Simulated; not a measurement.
A nudged elastic band was laid between two geometries of GeH₄O (6 atoms, charge 0, multiplicity 1).

Computed with RKS PBE-D4/def2-SVP.

```json
{
  "movable images": "9",
  "climbing image": "yes",
  "spring": "5.0 eV/Å²",
  "optimiser": "quadratic models (default)",
  "start path": "through a guess of the saddle point",
  "force threshold": "0.03 eV/Å",
  "iteration limit": "60",
  "end points": "relaxed"
}
```

Initial state:

```xyz
6
Properties=species:S:1:pos:R:3
Ge 0.261 -0.020 0.226
H 0.329 0.044 1.781
H 1.678 -0.033 -0.389
H -0.567 1.187 -0.307
O -0.455 -1.582 -0.321
H -1.361 -1.686 0.023
```

Final state:

```xyz
6
Properties=species:S:1:pos:R:3
Ge -0.875 0.110 0.459
H 1.528 0.040 1.286
H 1.706 0.290 0.573
H -0.214 0.988 -0.727
O -0.938 -1.399 -0.558
H -1.323 -2.119 -0.021
```

What changes between the two ends?

Bonds broken: Ge1–H2, Ge1–H3. Bonds formed: H2–H3. GeH4O becomes GeH2O + H2.

Give the energies along the band, and the barrier.

It converged. The highest image is number 6 of 0 to 10, 2.19 eV above the first end and 1.14 eV above the last; the last end lies 1.05 eV above the first. A vibrational analysis at the climbing image gives one clearly imaginary mode, 1106i cm⁻¹: a first-order saddle point. The orbitals stay closed-shell, which can raise the energy where a bond breaks towards radicals; this wasn't checked here.

```csv
image,path coordinate (Å),energy (eV),Ge1–H2 (Å),Ge1–H3 (Å),H2–H3 (Å)
0,0.00,0.00,1.56,1.54,2.56
1,0.26,0.01,1.56,1.54,2.52
2,0.51,0.16,1.55,1.53,2.33
3,0.77,0.56,1.54,1.52,2.10
4,1.03,1.21,1.53,1.55,1.85
5,1.29,1.89,1.53,1.64,1.61
6,1.54,2.19,1.58,1.76,1.37
7,1.86,1.72,1.71,1.90,1.01
8,2.19,1.17,2.00,2.13,0.81
9,2.51,1.06,2.31,2.38,0.78
10,2.83,1.05,2.54,2.59,0.78
```

What is the geometry of the highest image?


```xyz
6
Properties=species:S:1:pos:R:3:forces:R:3
Ge -0.330 0.052 0.455 0.00 0.00 0.00
H 0.927 -0.012 1.403 0.00 0.00 0.00
H 1.398 0.150 0.125 0.00 0.00 0.00
H -0.210 1.219 -0.561 0.00 0.00 0.00
O -0.634 -1.485 -0.466 0.00 0.00 0.00
H -1.267 -2.014 0.055 0.00 0.00 0.00
```

What are the harmonic wavenumbers there?

1106i, 245, 537, 588, 625, 657, 922, 956, 1404, 2000, 2073, 3729 cm⁻¹.

The run took 89 s on 1 thread of Intel(R) Xeon(R) 6975P-C (Granite Rapids), on a shared host, peak memory 0.13 GiB.
